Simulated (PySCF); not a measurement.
What settings do to a single point of [Cm(NH3)3]3+

The sound run of [Cm(NH3)3]3+ (octet) uses PySCF 2.14.0, UKS PBE0, Cm Stuttgart RSC 1997 with ECP60, N def2-SVP, H def2-SVP; non-relativistic Hamiltonian with scalar-relativistic core potentials where named; density fitting; no spin-orbit coupling, grid (50, 194), threshold 1e-8 Eh and 55 cycles, at the relaxed geometry:

```xyz
13

Cm    0.0000    0.0000    0.8169
N     2.2391   -0.0003   -0.1414
H     2.9419   -0.5135    0.4222
H     2.3415   -0.4211   -1.0818
H     2.6702    0.9350   -0.2526
N    -1.1193    1.9393   -0.1414
H    -1.0262    2.8045    0.4222
H    -0.8061    2.2383   -1.0818
H    -2.1448    1.8450   -0.2526
N    -1.1198   -1.9390   -0.1414
H    -1.9157   -2.2910    0.4222
H    -1.5354   -1.8172   -1.0818
H    -0.5254   -2.7800   -0.2526
```

There Cm1 has a Mulliken charge of 1.65 e and the dipole about the centre of mass is 4.60 D. Each run below changes one thing and starts from free metal ions and neutral atoms unless it says otherwise; with 55 cycles, smearing, a level shift and second-order steps follow where DIIS fails, and their cycles count. Energy shifts count from the sound run. On f atoms grids over 110 angular points are at least (60, 302).

```csv
change,outcome,cycles,energy shift (eV),largest force component (eV/Å),charge on Cm1 (e),dipole about the centre of mass (D)
"start from the bare core Hamiltonian, limit 74 cycles",not converged,74,–,–,–,–
threshold 0.001,converged,5,0.0002,0.01,1.65,4.63
```

(1) One further run converged with energy shift (eV) -0.0553, largest force component (eV/Å) 0.04, charge on Cm1 (e) 1.65, dipole about the centre of mass (D) 4.60. Which change was it?
A. H3 put 0.8 Å from Cm1, limit 75 cycles
B. all coordinates × 0.94
C. grid (30, 86)

(2) And the other changes listed?

Unsound on purpose, so not properties of the compound: H3 put 0.8 Å from Cm1, limit 75 cycles.

Started from ions, an open shell can land on another state than the sound run's, and that then enters the shifts.

Forces carry noise of the integration grid, about 0.01 to 0.03 eV/Å.

A frequency check found unstable modes (2, the lowest at -29 cm⁻¹), so the relaxed geometry is a saddle point, or these are noise. Open shells may have lower solutions than the one found.

## Answers

(1) C.

(2) 
```json
{"change": "all coordinates × 0.94", "outcome": "converged", "cycles": "10", "energy shift (eV)": "1.16", "largest force component (eV/Å)": "3.13", "charge on Cm1 (e)": "1.58", "dipole about the centre of mass (D)": "4.57"}
{"change": "H3 put 0.8 Å from Cm1, limit 75 cycles", "outcome": "converged", "cycles": "15", "energy shift (eV)": "40.94", "largest force component (eV/Å)": "165.36", "charge on Cm1 (e)": "2.31", "dipole about the centre of mass (D)": "5.73"}
```

Run times: 7 timed runs behind this (inputs of 13 atoms; 1 unconverged or failed) lasted 9.8 s to 2.6 min of wall time each (median 16 s), on 4 threads of Arm Neoverse V1. The hosts were shared, so the times are rough.
